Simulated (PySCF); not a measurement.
**Correlation energy of Cf⁹³⁺ (californium, charge +93)**

[He] 2s2 2p1, 2P determinant. Calculation: PySCF 2.14, in an even-tempered Gaussian basis (15 s from 86 bohr⁻², ratio 2.5; 12 p from 110 bohr⁻², ratio 2.5; 5 d from 410 bohr⁻², ratio 2.7; 4 f from 610 bohr⁻², ratio 2.7); the spin-free X2C one-electron Hamiltonian (Gaussian nucleus). Frozen: nothing; 5 electrons correlated; the 7 highest virtual orbitals of each spin left out.

```csv
level,correlation energy (mhartree)
CCSD,-274.63
(T),-0.02
CCSD(T),-274.65
```

Diagnostics: T1 = 2.0e-05, D1 = 0.0000, largest double amplitude 0.010.

Spin-orbit coupling, absent here, splits the open shell strongly.

Cost of the coupled-cluster step: roughly 40 core-seconds, for 5 correlated electrons.

Iterations:

```
CC2 = 0
CCSD nocc = (np.int64(3), np.int64(2)), nmo = (97, 97)
frozen orbitals [[97, 98, 99, 100, 101, 102, 103], [97, 98, 99, 100, 101, 102, 103]]
max_cycle = 100
direct = 0
conv_tol = 1e-08
conv_tol_normt = 1e-06
diis_space = 8
diis_start_cycle = 0
Init t2, MP2 energy = -0.268900742173107
Init E_corr(UCCSD) = -0.268900742173107
cycle = 1  E_corr(UCCSD) = -0.274249630446059  dE = -0.00534888827  norm(t1,t2) = 0.000952767
cycle = 2  E_corr(UCCSD) = -0.274602592243337  dE = -0.000352961797  norm(t1,t2) = 7.39575e-05
cycle = 3  E_corr(UCCSD) = -0.274631498877905  dE = -2.89066346e-05  norm(t1,t2) = 5.79244e-06
cycle = 4  E_corr(UCCSD) = -0.274631490627085  dE = 8.25082075e-09  norm(t1,t2) = 4.0764e-09
UCCSD converged
E(UCCSD) = -15220.36614259496  E_corr = -0.2746314906270845
UCCSD(T) correction = -1.79785298736887e-05
```

At this charge the one-electron X2C treatment keeps the bare 1/r₁₂, with no two-electron picture change or Breit term. That inflates the 1s pair energies well beyond their four-component values; and a scalar Hamiltonian misses the large spin-orbit splitting of the p shells, which matters for ns² → np² pairs.
